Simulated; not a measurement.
Consider the cleavage of the Si–B bond: `CB([SiH3])CF` + `OB(O)O` → `OB(O)O[SiH3]` + `CBCF`.

Gas-phase electronic energies from the program, PBE0-D4/def2-TZVP geometries. CCSD(T)/CBS is the MP2 limit (def2-TZVPP, def2-QZVPP) plus CCSD(T) − MP2 in def2-TZVPP, frozen cores. This one scheme is used for every species. DFT in def2-TZVPP. B3LYP here is the variant with VWN-RPA as its local correlation; programs differ in this. One conformer a species, not always the lowest.

(1) Is it downhill or uphill in electronic energy at CCSD(T)/CBS, and by how much? (Best estimate.)

(2) What do these levels give: PBE-D4, B3LYP-D4, B2PLYP, PBE, r2SCAN, PBE0, HF/def2-TZVPP, SCS-MP2/def2-TZVPP, CCSD/def2-TZVPP, CCSD(T)/def2-TZVPP, HF/def2-QZVPP, MP2/CBS(def2)? (Estimate.)

Largest T1 diagnostic among the species: 0.012.

Results:

(1) The calculation gave: Downhill: ΔE = -103.4 kJ/mol.

(2) The program gave: PBE-D4 -79.7, B3LYP-D4 -103.4, B2PLYP -109.1, PBE -81.6, r2SCAN -97.8, PBE0 -89.6, HF/def2-TZVPP -131.3, SCS-MP2/def2-TZVPP -114.3, CCSD/def2-TZVPP -106.3, CCSD(T)/def2-TZVPP -102.6, HF/def2-QZVPP -133.6, MP2/CBS(def2) -110.3 kJ/mol.

From PBE to PBE0 (25 % exact exchange), in def2-TZVPP and without D4, ΔE moves by −8.0 kJ/mol. In def2-TZVPP, CCSD(T) changes the Hartree–Fock value by +28.7 kJ/mol (the triples alone add +3.7 kJ/mol) and MP2 changes it by +21.9 kJ/mol.

Wall times of runs on species here (7 to 13 atoms): PBE-D4/def2-TZVPP single point (4 runs), 1.2 to 2.8 s each; PBE0-D4/def2-TZVP vibrational analysis (2 runs), 92 s to 1.9 min each. They ran on 2 to 4 threads of various AMD EPYC, Arm Neoverse and Intel Xeon processors. The hosts were shared, so the times are rough. The program was a development build.
